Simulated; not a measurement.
Gas-phase electronic energies from the program, PBE0-D4/def2-TZVP geometries. CBS: MP2 limit from def2 TZ/QZ plus the TZ coupled-cluster correction, frozen cores. Functionals use def2-TZVPP. For Mg outer-core shells are correlated without core-valence functions, which leaves a few kJ/mol of doubt a bond. One conformer a species, not always the lowest.

Reaction (formal exchange of groups at a Mg–O bond): `C[O][Mg][O]C` + `FC=C(F)F` → `C[O][Mg][F]` + `CO/C(F)=C/F`

```json
{"level": "B2PLYP", "ΔE (eV)": "-1.00"}
{"level": "PBE", "ΔE (eV)": "-0.97"}
{"level": "MP2/def2-TZVPP", "ΔE (eV)": "-1.04"}
{"level": "CCSD(T)/def2-TZVPP", "ΔE (eV)": "-0.99"}
{"level": "MP2/def2-QZVPP", "ΔE (eV)": "-1.06"}
{"level": "HF/CBS(def2)", "ΔE (eV)": "-0.95"}
{"level": "MP2/CBS(def2)", "ΔE (eV)": "-1.06"}
{"level": "CCSD/CBS(def2)", "ΔE (eV)": "-0.99"}
```

**Question.** What does CCSD(T)/CBS give? (Estimate.)

**Answer.** Computed: -1.01 eV. The listed levels differ from it by 0.01, 0.04, -0.03, 0.02, -0.05, 0.06, -0.05, 0.02 eV.

Largest T1 diagnostic among the species: 0.013.

The D4 term adds −0.03 eV with B3LYP and −0.02 eV with PBE0; it sums over pairs of atoms, weighted by their polarisabilities, and B3LYP, whose exchange is more repulsive, gets the larger term. In def2-TZVPP, CCSD(T) changes the Hartree–Fock value by −0.06 eV (the triples alone add −0.02 eV) and MP2 changes it by −0.11 eV.

B3LYP here is the variant with VWN-RPA as its local correlation; programs differ in this.

CCSD(T)/CBS has its own doubt, a few kJ/mol and more with outer-core shells, so smaller differences from it don't rank the levels.

Wall-clock times of runs on species here (6 to 11 atoms): PBE0-D4/def2-TZVPP single point (4 runs), 1.4 to 2.4 s each; MP2/def2-QZVPP single point (4 runs), 7.5 to 20 s each; PBE0-D4/def2-TZVP relaxation (4 runs), 12 to 26 s each; PBE0-D4/def2-TZVP vibrational analysis (3 runs), 42 s to 1.8 min each; CCSD(T)/def2-TZVPP single point (4 runs), 37 s to 3.4 min each. They ran on 2 to 4 threads of Arm Neoverse V1 or Arm Neoverse V2 (where recorded). Some hosts were shared with other jobs. The program was a development build.
